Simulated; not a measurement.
```yaml
crystal:
  periodic: [false, false, false]
  atoms:
    - {symbol: In, position_ang: [1.457841, -3.516092, 0.168211]}
    - {symbol: In, position_ang: [-0.317617, -0.646167, 0.917392]}
    - {symbol: In, position_ang: [2.812180, 1.281559, 0.101271]}
    - {symbol: In, position_ang: [-2.561703, -0.585014, -1.592727]}
    - {symbol: Se, position_ang: [-0.240245, 2.920340, 0.698737]}
    - {symbol: Se, position_ang: [-1.895350, 1.384351, 1.422503]}
    - {symbol: Se, position_ang: [-0.268534, 2.620652, -1.665920]}
    - {symbol: Se, position_ang: [0.319663, 0.316987, -1.768331]}
    - {symbol: Se, position_ang: [-1.381939, -2.785279, -0.007007]}
    - {symbol: Se, position_ang: [2.075705, -0.991348, 1.725870]}
basis:
  gaussian: {orbitals: def2-TZVP}
magnetization: {spin_polarized: true, initial_magnetization: 2}
hamiltonian: {xc: pbe0, dispersion: d4}
scf: {omitted_lower_state_checks: [starts]}
output: {orbitals: {seedname: orbitals}}
```

```sh
$ dft run in.yaml --threads 4 --pin off --events-out ev --progress --plain --max-ram 6963MiB
```

Q: Does this run fit into the memory that it is given?

A: No. It has 488 basis functions, and the program plans for 14 GiB where 7 GiB are given.

Cost: the PBE0-D4/def2-TZVP single point behind this (10 atoms in its input) lasted 15 s of wall time on 4 threads of Arm Neoverse V2. The host was shared, so the time is rough. The program was a development build.
